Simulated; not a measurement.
Geometry optimisation, RKS PBE-D4/6-31G*.

Input file:

```yaml
crystal:
  periodic: [false, false, false]
  atoms:
    - { symbol: B, position_ang: [-0.4093, 1.0481, -0.6972] }
    - { symbol: "N", position_ang: [0.3401, 0.5072, 0.4541] }
    - { symbol: C, position_ang: [0.0429, -0.9206, 0.5812] }
    - { symbol: F, position_ang: [-0.7235, -1.13168, 1.7509] }
    - { symbol: H, position_ang: [-0.2883, 0.6895, -1.8279] }
    - { symbol: H, position_ang: [-1.2256, 1.9847, -0.5147] }
    - { symbol: H, position_ang: [1.3842, 0.6345, 0.2322] }
    - { symbol: H, position_ang: [0.90258, -1.5041, 0.51055] }
    - { symbol: H, position_ang: [-0.6433, -1.19028, -0.32531] }
basis:
  gaussian: { orbitals: "6-31G*" }
hamiltonian:
  xc: pbe
  dispersion: d4
relax:
  f_tol: 0.015
  max_steps: 40
output:
  orbitals: {}
```

Run as:

```bash
$ dft run input.yaml --threads 1 --pin off --max-ram 2048MiB --backend cpu --events-out ev --progress --plain --runs-dir out
```

Q: Where does it end, and by what steps?

A: The forces met the threshold. After 12 steps the energy has fallen by 1.909 eV; H6 moved furthest, 1.05 Å.

| step | energy less start (eV) | largest force component (eV/Å) | accepted |
| --- | --- | --- | --- |
| 0 | 0.0000 | 3.545 | yes |
| 1 | -0.2659 | 0.871 | yes |
| 2 | -0.3454 | 0.517 | yes |
| 3 | -0.5160 | 1.738 | yes |
| 4 | -0.8452 | 1.912 | yes |
| 5 | -1.2532 | 1.839 | yes |
| 6 | -1.6138 | 1.254 | yes |
| 7 | -1.8470 | 0.657 | yes |
| 8 | -1.8748 | 0.708 | yes |
| 9 | -1.9067 | 0.199 | yes |
| 10 | -1.9081 | 0.068 | yes |
| 11 | -1.9085 | 0.032 | yes |
| 12 | -1.9085 | 0.010 | yes |

```xyz
9
Properties=species:S:1:pos:R:3
B -0.453 1.137 -0.778
N 0.219 0.411 0.218
C 0.121 -1.002 0.445
F -0.592 -1.278 1.614
H -1.154 0.532 -1.550
H -0.290 2.329 -0.835
H 0.807 0.895 0.899
H 1.124 -1.453 0.562
H -0.404 -1.454 -0.413
```

Time of the run: 33 s on 1 thread of Arm Neoverse V1, with other jobs on the host, peak memory 0.15 GiB.
